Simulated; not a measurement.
`B[S][GeH3]` + `CC(O)[SeH]` → `B[Se]C(C)O` + `[SH][GeH3]`  (ligand exchange at a B–S bond)

Calculated with an electronic-structure code (gas phase, PBE0-D4/def2-TZVP geometries, no zero-point term in ΔE). CBS: MP2 limit from def2 TZ/QZ plus the TZ coupled-cluster correction, frozen cores. DFT in def2-TZVPP. For Ge, Se outer-core shells are correlated without core-valence functions, which leaves a few kJ/mol of doubt a bond. Scalar relativity is left out up to krypton. One conformer a species, not always the lowest.

```tsv
level	ΔE (eV)
PBE0-D4	-0.17
ωB97X-V	-0.12
ωB97M-V	-0.13
B2PLYP	-0.16
PBE	-0.19
HF/def2-TZVPP	-0.11
CCSD/def2-TZVPP	-0.15
CCSD/CBS(def2)	-0.16
```

(1) What does CCSD(T)/CBS give? (An estimate is asked.)

Largest T1 diagnostic among the species: 0.014.

Answers

(1) The program gave: -0.17 eV. The listed levels differ from it by 0.00, 0.05, 0.04, 0.01, -0.02, 0.06, 0.02, 0.01 eV.

In def2-TZVPP, CCSD(T) changes the Hartree–Fock value by −0.05 eV (the triples alone add −0.01 eV) and MP2 changes it by −0.06 eV.

CCSD(T)/CBS has its own doubt, a few kJ/mol and more with outer-core shells, so smaller differences from it don't rank the levels.

Wall-clock times of runs on species here (6 to 12 atoms): PBE0-D4/def2-TZVPP single point (4 runs), 1.6 to 3.7 s each; CCSD(T)/def2-TZVPP single point (4 runs), 13 s to 5.7 min each. They ran on 2 to 4 threads of Arm Neoverse V1 or Arm Neoverse V2 (where recorded). Some hosts were shared with other jobs. The program was a development build.
